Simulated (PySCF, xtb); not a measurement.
One start, two levels: [Na(OH)]+ (intended: bonds Na1–O2, O2–H3), every atom displaced at random, sigma 0.20 A.

```xyz
3

Na     0.5439    -1.3002    -0.2459
O      0.0284     0.2246     0.0780
H     -0.5723     1.0755     0.1680
```
Charge +1, spin multiplicity 2.

With GFN2-xTB in xtb the first stationary point (minimum) lies 13.0 kcal/mol below the start; the intended bonds are there; point group C∞v.

Question: What does B3LYP-D3(BJ)/def2-SVP, unrestricted, density fitting as run in PySCF 2.14.0 give from the same start?

Answer: The same connectivity: the first stationary point (minimum) lies 42.5 kcal/mol below the start; the intended bonds are there; point group C∞v.
Bonds (Å): Na1–O2 2.235, O2–H3 0.983; angles (°): Na1–O2–H3 179.5. GFN2-xTB: This xTB method has no spin polarisation; the multiplicity only sets the occupations.
B3LYP-D3(BJ): <S²> = 0.75.
B3LYP-D3(BJ): This linear structure has bending modes that are not degenerate, as happens for one component of a Π or Δ state; one real determinant describes such a state only in part.
B3LYP-D3(BJ): The multiplicity was held at 2; other spin states were not compared, and one may lie lower. Bonds are judged by distance (1.2 times the sum of covalent radii, 1.32 for bridging hydrogen, 1.5 where pieces are held stiffly; atoms across a flat four-ring of two O, N, S or halogen bridges, and doubly bridged s-block atoms, are not joined).
